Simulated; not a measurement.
Isolated molecules relaxed with PBE0-D4/def2-TZVP; ΔE leaves out vibrations. CBS: MP2 limit from def2 TZ/QZ plus the TZ coupled-cluster correction, frozen cores. This one scheme is used for every species. DFT in def2-TZVPP. B3LYP here is the variant with VWN-RPA as its local correlation; programs differ in this. Scalar relativity is left out up to krypton. One conformer a species, not always the lowest.

Reaction (formal exchange of groups at a Zn–S bond): `C[S][Zn][OH]` + `CCl` → `[OH][Zn][CH2]Cl` + CH₃SH

```tsv
level	ΔE (kJ/mol)	difference from CCSD(T)/CBS
PBE-D4	94.6	-5.1
r2SCAN-D4	99.0	-0.7
PBE0-D4	99.1	-0.6
B3LYP-D4	97.6	-2.1
ωB97M-V	95.3	-4.4
B2PLYP	97.3	-2.4
PBE0	98.8	-0.9
HF/def2-TZVPP	111.8	12.1
MP2/def2-TZVPP	95.4	-4.3
SCS-MP2/def2-TZVPP	95.5	-4.2
CCSD(T)/def2-TZVPP	93.7	-6.0
HF/def2-QZVPP	113.2	13.5
MP2/def2-QZVPP	99.3	-0.4
HF/CBS(def2)	113.4	13.7
MP2/CBS(def2)	101.4	1.7
CCSD/CBS(def2)	100.9	1.2
CCSD(T)/CBS	99.7	0
```

Largest T1 diagnostic among the species: 0.015.

In def2-TZVPP, CCSD(T) changes the Hartree–Fock value by −18.1 kJ/mol (the triples alone add −1.2 kJ/mol) and MP2 changes it by −16.4 kJ/mol. From PBE to PBE0 (25 % exact exchange), in def2-TZVPP and without D4, ΔE moves by +4.5 kJ/mol.

CCSD(T)/CBS has its own doubt, a few kJ/mol, so smaller differences from it don't rank the levels.

Wall-clock times of runs on species here (5 to 8 atoms): PBE-D4/def2-TZVPP single point (4 runs), 0.4 to 3.6 s each; PBE0-D4/def2-TZVP relaxation (4 runs), 2.7 s to 4.5 min each. They ran on 2 to 4 threads of various Arm Neoverse and Intel Xeon processors (where recorded). Some hosts were shared with other jobs. The program was a development build.
